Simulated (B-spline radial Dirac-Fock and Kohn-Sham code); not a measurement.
**Binding energies of Po⁴⁺ in different valence configurations**

Method: ΔSCF Dirac-Fock with Breit, self-energy and vacuum polarisation, finite nucleus, configuration average. Computed with a radial B-spline solver. The model has no electron correlation.

Reference: the tabulated ground configuration [Xe] 4f14 5d10 6s2, with 2s 16985.6 eV, 2p1/2 16289.4 eV, 2p3/2 13861.2 eV, 3s 4212.6 eV, 3d3/2 2846.5 eV, 4p1/2 909.6 eV, Kα1 79285.2 eV, Kβ1 89796.7 eV.

Question: One of these configurations gives the following shifts from the reference, in eV: average energy +35.21, 2s +7.95, 2p1/2 +7.93, 2p3/2 +7.95, 3s +7.80, 3d3/2 +7.80, 4p1/2 +7.58, Kα1 -0.31, Kβ1 -0.16. Which?
A. [Xe] 4f14 5d10 6s1 6p1
B. [Xe] 4f14 5d9 6s2 6p1

Answer: B. The others give [Xe] 4f14 5d10 6s1 6p1: 2s +1.54.
